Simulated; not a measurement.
The gradient vanishes at this geometry of Al(OH)3 (point group Cs).

```xyz
7

Al     0.1720     0.0000    -0.0256
O      1.8105     0.0000     0.3257
H      2.2913     0.0000     1.1456
O     -0.6108     1.4859    -0.2328
H     -1.5261     1.5722    -0.4899
O     -0.6108    -1.4859    -0.2328
H     -1.5261    -1.5722    -0.4899
```
Charge 0, spin multiplicity 1.

**Question.** A frequency calculation with PBE0/def2-TZVP, restricted follows. What does it show?

**Answer.** First-order saddle, 344i cm⁻¹. Harmonic wavenumbers (cm⁻¹): 344i, 245, 252, 284, 285, 361, 476, 586, 648, 728, 916, 967, 3973, 3977, 4035. The lowest imaginary mode moves mainly H3. Stepping along it and relaxing lowers the energy by 2.57 kcal/mol: the bonds are kept, in a shape that is trigonal planar (that point against this one: another conformation, H–O–Al–O torsions 0/180° against 1/91/176°), and the point group is then Cs (minimum). Another start of this set ends 1.59 kcal/mol lower than the final point (trigonal planar; that end against this one: another conformation or arrangement; C3h).
